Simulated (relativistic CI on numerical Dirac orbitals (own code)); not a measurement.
# Cm46+: computed level list

Calculated at this level of theory: Dirac-Coulomb-Breit CI, orbitals from a KLI potential per configuration, a model potential for QED, unscaled Slater integrals (own radial code, finite nucleus).

Configurations in the expansion (outside the closed core [Ar] 3d10): 4s2 4p6 4d10 4f4, 4s2 4p6 4d9 4f5, 4s2 4p6 4d10 4f3 5s, 4s2 4p5 4d10 4f5, 4s2 4p6 4d10 4f3 5p, 4s2 4p6 4d10 4f2 5s2, 4s 4p6 4d10 4f5, 4s2 4p6 4d10 4f2 5s 5p, 4s2 4p6 4d10 4f3 5d, 4s2 4p6 4d9 4f4 5s, 4s2 4p6 4d10 4f2 5p2, 4s2 4p6 4d10 4f2 5s 5d, 4s2 4p6 4d9 4f3 5s2, 4s2 4p6 4d10 4f3 5f, 4s2 4p6 4d10 4f2 5p 5d, 4p6 4d10 4f6, 4s2 4p6 4d10 4f3 5g, 4s2 4p6 4d10 4f3 6s, 4s2 4p6 4d10 4f3 6p, 4s2 4p6 4d10 4f3 6d. Levels of other configurations are missing.

The lowest level is 4s2 4p6 4d10 4f4 5I_4, with 45 % of that term; Hund's rules for 4s2 4p6 4d10 4f4 give 5I with J = 4, in agreement.

| No. | Configuration | Term | J | E (cm⁻¹) | % | Lifetime (s) | jj configuration (%) |
| --- | --- | --- | --- | --- | --- | --- | --- |
| 1 | 4s2 4p6 4d10 4f4 | 5I | 4 | 0 | 45 |  | 4f5/2^4 (92) |
| 2 | 4s2 4p6 4d10 4f4 | 3F | 2 | 51489 | 36 | 1.81e+01 | 4f5/2^4 (97) |
| 3 | 4s2 4p6 4d10 4f4 | 5I | 5 | 114745 | 72 | 1.71e-05 | 4f5/2^3 4f7/2 (95) |
| 4 | 4s2 4p6 4d10 4f4 | 5I | 4 | 146257 | 32 | 1.95e-05 | 4f5/2^3 4f7/2 (90) |
| 5 | 4s2 4p6 4d10 4f4 | 3P | 0 | 155340 | 57 | 1.12e-01 | 4f5/2^4 (95) |
| 6 | 4s2 4p6 4d10 4f4 | 3K | 6 | 155846 | 40 | 5.50e-04 | 4f5/2^3 4f7/2 (87) |
| 7 | 4s2 4p6 4d10 4f4 | 5F | 1 | 156351 | 62 | 4.01e-05 | 4f5/2^3 4f7/2 (98) |
| 8 | 4s2 4p6 4d10 4f4 | 3K | 7 | 165867 | 36 | 5.76e-02 | 4f5/2^3 4f7/2 (93) |
| 9 | 4s2 4p6 4d10 4f4 | 3G | 3 | 170124 | 43 | 4.78e-05 | 4f5/2^3 4f7/2 (98) |
| 10 | 4s2 4p6 4d10 4f4 | 3M | 8 | 172303 | 31 | 4.04e-01 | 4f5/2^3 4f7/2 (96) |
| 11 | 4s2 4p6 4d10 4f4 | 5G | 2 | 173753 | 42 | 4.00e-05 | 4f5/2^3 4f7/2 (97) |
| 12 | 4s2 4p6 4d10 4f4 | 5G | 3 | 180147 | 40 | 1.62e-05 | 4f5/2^3 4f7/2 (98) |
| 13 | 4s2 4p6 4d10 4f4 | 3P | 2 | 188993 | 30 | 9.60e-05 | 4f5/2^3 4f7/2 (93) |
| 14 | 4s2 4p6 4d10 4f4 | 3G | 5 | 208067 | 25 | 1.12e-04 | 4f5/2^3 4f7/2 (92) |
| 15 | 4s2 4p6 4d10 4f4 | 3F | 4 | 237263 | 25 | 1.30e-04 | 4f5/2^3 4f7/2 (86) |
| 16 | 4s2 4p6 4d10 4f4 | 5I | 6 | 259321 | 53 | 8.76e-06 | 4f5/2^2 4f7/2^2 (90) |
| 17 | 4s2 4p6 4d10 4f4 | 5D | 1 | 260652 | 64 | 2.74e-05 | 4f5/2^3 4f7/2 (96) |
| 18 | 4s2 4p6 4d10 4f4 | 5G | 4 | 272329 | 26 | 5.69e-05 | 4f5/2^3 4f7/2 (74) |
| 19 | 4s2 4p6 4d10 4f4 | 5I | 7 | 280595 | 51 | 1.62e-05 | 4f5/2^2 4f7/2^2 (88) |
| 20 | 4s2 4p6 4d10 4f4 | 3H | 6 | 283575 | 33 | 1.62e-04 | 4f5/2^3 4f7/2 (86) |
| 21 | 4s2 4p6 4d10 4f4 | 3M | 8 | 292386 | 39 | 1.90e-05 | 4f5/2^2 4f7/2^2 (91) |
| 22 | 4s2 4p6 4d10 4f4 | 5G | 5 | 293552 | 29 | 6.03e-05 | 4f5/2^3 4f7/2 (60) |
| 23 | 4s2 4p6 4d10 4f4 | 5D | 2 | 297261 | 35 | 3.73e-05 | 4f5/2^3 4f7/2 (53) |
| 24 | 4s2 4p6 4d10 4f4 | 5D | 3 | 300034 | 28 | 5.89e-05 | 4f5/2^3 4f7/2 (64) |
| 25 | 4s2 4p6 4d10 4f4 | 3H | 4 | 300896 | 29 | 7.82e-06 | 4f5/2^2 4f7/2^2 (94) |
| 26 | 4s2 4p6 4d10 4f4 | 3I | 5 | 306788 | 21 | 1.18e-05 | 4f5/2^2 4f7/2^2 (85) |
| 27 | 4s2 4p6 4d10 4f4 | 5F | 2 | 309044 | 49 | 1.04e-05 | 4f5/2^2 4f7/2^2 (93) |
| 28 | 4s2 4p6 4d10 4f4 | 3G | 3 | 311580 | 45 | 1.19e-05 | 4f5/2^2 4f7/2^2 (94) |
| 29 | 4s2 4p6 4d10 4f4 | 3P | 1 | 320048 | 62 | 1.49e-05 | 4f5/2^2 4f7/2^2 (97) |
| 30 | 4s2 4p6 4d10 4f4 | 3M | 9 | 325744 | 71 | 2.33e-05 | 4f5/2^2 4f7/2^2 (100) |

Energies count from the lowest computed level; lifetimes are radiative, by E1, M1, E2, M2, E3 decay to levels of this space only. Filled j subshells are mostly left out of the jj labels.

The mean weight of the leading LS term, summed over parents, in these 30 levels is 42 %, and that of the leading jj configuration (from the same eigenvectors) 89 %, so jj coupling describes them better and the LS labels are nominal.

At this charge energies of transitions that change n are usually good to better than 1 %, and those within a shell (Δn = 0) to a few per cent.

LS names give the leading component of a level, which can be under half, so a name can repeat, a term be missing and a line seem to break the LS rules.

The calculation behind this took 12 s (wall time) on one thread (processor not recorded).
